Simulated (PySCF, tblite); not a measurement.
Isomers of C5H7OS2 (doublet state), one GFN2-xTB conformer each. Single-point energies are computed at B3LYP/pcH-1 (PySCF, gas phase, no added dispersion term), electronic only. GFN2-xTB treats the open shell by occupation alone, and not every SCF solution was tested for stability.

```csv
SMILES,GFN2-xTB relative energy (kcal/mol)
CO[C@H]1[CH]C=C(S)S1,2.8
COC1=C[CH][C@@H](S)S1,0.0
CO[C]1CC=C(S)S1,13.5
COC1=CC[C](S)S1,8.8
[CH2][S@@](=O)[C@@H]1CC=CS1,39.6
```

Conformers: `[CH3:1][O:2][C@H:3]1[CH:4][CH:5]=[C:6]([SH:7])[S:8]1` (doublet state) with C1–O2–C3–C4 171°, C5–C6–S7–H 177°; `[CH3:1][O:2][C:3]1=[CH:4][CH:5][C@@H:6]([SH:7])[S:8]1` (doublet state) with C1–O2–C3–C4 180°, C5–C6–S7–H 50°; `[CH3:1][O:2][C:3]1[CH2:4][CH:5]=[C:6]([SH:7])[S:8]1` (doublet state) with C1–O2–C3–C4 175°, C5–C6–S7–H -177°, O2–C3–C4–C5 160°, C3–C4–C5–C6 -9°, C5–C6–S8–C3 8°, O2–C3–S8–C6 -158°; `[CH3:1][O:2][C:3]1=[CH:4][CH2:5][C:6]([SH:7])[S:8]1` (doublet state) with C1–O2–C3–C4 -176°, C5–C6–S7–H 169°, C3–C4–C5–C6 -8°, C4–C5–C6–S7 162°, C5–C6–S8–C3 -11°, O2–C3–S8–C6 -174°; `[CH2:1][S@@:2](=[O:3])[C@@H:4]1[CH2:5][CH:6]=[CH:7][S:8]1` (doublet state) with H–C1–S2–O3 170° and 13°, C1–S2–C4–C5 -156°, S2–C4–C5–C6 -96°, C4–C5–C6–C7 -14°, C6–C7–S8–C4 10°, S2–C4–S8–C7 97°.

Task: What does B3LYP/pcH-1 give for the same structures?

Result: 
| SMILES | B3LYP/pcH-1 E (Eh) | B3LYP/pcH-1 (kcal/mol) | GFN2-xTB (kcal/mol) | point group |
| --- | --- | --- | --- | --- |
| CO[C@H]1[CH]C=C(S)S1 | -1066.30574 | 0.0 | 2.8 | C1 |
| COC1=C[CH][C@@H](S)S1 | -1066.30445 | 0.8 | 0.0 | C1 |
| COC1=CC[C](S)S1 | -1066.28697 | 11.8 | 8.8 | C1 |
| CO[C]1CC=C(S)S1 | -1066.28511 | 12.9 | 13.5 | C1 |
| [CH2][S@@](=O)[C@@H]1CC=CS1 | -1066.23445 | 44.7 | 39.6 | C1 |

GFN2-xTB puts COC1=C[CH][C@@H](S)S1 lowest instead; measured from each level's own lowest isomer, the values differ by up to 5.1 kcal/mol ([CH2][S@@](=O)[C@@H]1CC=CS1: 39.6 against 44.7). As drawn, the lowest has an S–H bond, which the highest lacks. Neighbours under 5.0 kcal/mol apart (CO[C@H]1[CH]C=C(S)S1 and COC1=C[CH][C@@H](S)S1; COC1=CC[C](S)S1 and CO[C]1CC=C(S)S1) can change places with a better method, another conformer or zero-point energy.

Task: What happens when harmonic zero-point energies from GFN2-xTB frequencies are added?

Result: 
```
                     SMILES  ZPE (kcal/mol)  electronic (kcal/mol)  with ZPE (kcal/mol)
       CO[C@H]1[CH]C=C(S)S1            65.4                    0.0                  0.0
      COC1=C[CH][C@@H](S)S1            65.3                    0.8                  0.7
            COC1=CC[C](S)S1            65.6                   11.8                 11.9
            CO[C]1CC=C(S)S1            65.3                   12.9                 12.8
[CH2][S@@](=O)[C@@H]1CC=CS1            65.6                   44.7                 44.9
```

The zero-point energies span 0.3 kcal/mol. The order is unchanged.

Wall-clock times with 15 atoms in the input: PySCF (5 runs), 96 s to 3.8 min each. They ran on one thread of various Arm Neoverse and Intel Xeon processors. The times give a sense of scale. The hosts were shared, so the times are rough.
